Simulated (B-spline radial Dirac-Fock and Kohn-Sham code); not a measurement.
## How the binding energies of Cm add up

System: neutral curium, configuration [Rn] 5f8 6d1 7s1 (an excited configuration); nuclear rms radius 5.8153 fm (A = 247).

The run's input, task.json:

```json
{"items": [{
  "Z": 96,
  "q": 0,
  "cfg": [[1, 0, 2], [2, 0, 2], [2, 1, 6], [3, 0, 2], [3, 1, 6], [3, 2, 10], [4, 0, 2], [4, 1, 6], [4, 2, 10], [4, 3, 14], [5, 0, 2], [5, 1, 6], [5, 2, 10], [5, 3, 8], [6, 0, 2], [6, 1, 6], [6, 2, 1], [7, 0, 1]],
  "A": 247,
  "rrms": 5.8153,
  "do": ["binding"]
}]}
```

Command: `python xray_run.py task.json out`

Level of theory: Dirac-Fock energy differences between relaxed states, corrected for Breit and QED terms; a radial B-spline solver. The model has no electron correlation. Energies are counted from the vacuum level. Subshells whose hole state is unreliable or did not converge are left out.

All terms are in eV, carry their sign (relaxation lowers the binding energy) and add up to the binding energy; ⟨r⟩ is the mean radius of the orbital in the initial state.

```
  subshell  −ε (Koopmans)  relaxation    Breit  self-energy  vacuum polarisation  binding energy  ⟨r⟩ (bohr)
    K (1s)       129200.0     -112.32  -557.43      -406.78               108.31        128231.8       0.013
   L1 (2s)        24724.1      -68.85   -70.74       -68.52                17.72         24533.7       0.053
L2 (2p1/2)        23851.3      -74.97  -117.17        -7.49                 2.43         23654.1       0.043
L3 (2p3/2)        19106.9      -68.03   -60.36        -6.37                -0.51         18971.6       0.053
   M1 (3s)         6414.2      -41.02   -14.26       -16.12                 4.18          6346.9       0.138
M2 (3p1/2)         6016.6      -42.73   -23.99        -2.20                 0.64          5948.3       0.129
M3 (3p3/2)         4900.6      -38.87   -11.53        -1.73                -0.16          4848.3       0.148
M4 (3d3/2)         4281.0      -42.76   -10.41         0.97                -0.18          4228.6       0.128
M5 (3d5/2)         4061.7      -41.52    -6.89         0.42                -0.17          4013.6       0.134
   N1 (4s)         1721.1      -21.41    -3.36        -4.36                 1.14          1693.1       0.298
N2 (4p1/2)         1538.2      -21.62    -5.77        -0.52                 0.17          1510.5       0.296
N3 (4p3/2)         1237.4      -19.58    -2.36        -0.40                -0.05          1215.0       0.332
N4 (4d3/2)          947.5      -19.95    -1.81         0.29                -0.06           925.9       0.328
N5 (4d5/2)          892.6      -19.36    -0.94         0.15                -0.05           872.4       0.338
N6 (4f5/2)          510.2      -20.40    -0.10         0.26                -0.04           489.9       0.324
N7 (4f7/2)          495.6      -20.07     0.28         0.21                -0.04           476.0       0.330
   O1 (5s)          403.5      -10.70    -0.78        -1.11                 0.29           391.2       0.618
O2 (5p1/2)          327.9      -10.33    -1.29        -0.10                 0.04           316.2       0.640
O3 (5p3/2)          253.7       -9.12    -0.44        -0.07                -0.02           244.0       0.717
O4 (5d3/2)          140.1       -8.15    -0.24         0.08                -0.02           131.8       0.795
O5 (5d5/2)          128.7       -7.77    -0.06         0.05                -0.01           120.9       0.823
 O6,7 (5f)           8.87       -4.66     0.09         0.04                -0.01            4.33       1.292
P2 (6p1/2)          38.60       -3.19    -0.20        -0.01                 0.01           35.21       1.537
P3 (6p3/2)          26.08       -2.44    -0.05         0.00                -0.01           23.58       1.802
 P4,5 (6d)           2.92       -0.26     0.00         0.01                 0.00            2.66       4.266
   Q1 (7s)           5.46       -0.35    -0.01        -0.02                 0.00            5.08       4.369
```

For the deepest level, K (1s), the Breit terms make up -0.435 % of the binding energy, QED -0.233 % and orbital relaxation -0.088 %.

Spin-orbit splittings: 2p 4682.5 eV, 3p 1100.0 eV, 3d 215.0 eV, 4p 295.4 eV, 4d 53.53 eV, 4f 13.97 eV, 5p 72.22 eV, 5d 10.89 eV.

Values without a named source are computed, but for edge energies of neutral atoms, which are taken from tables.
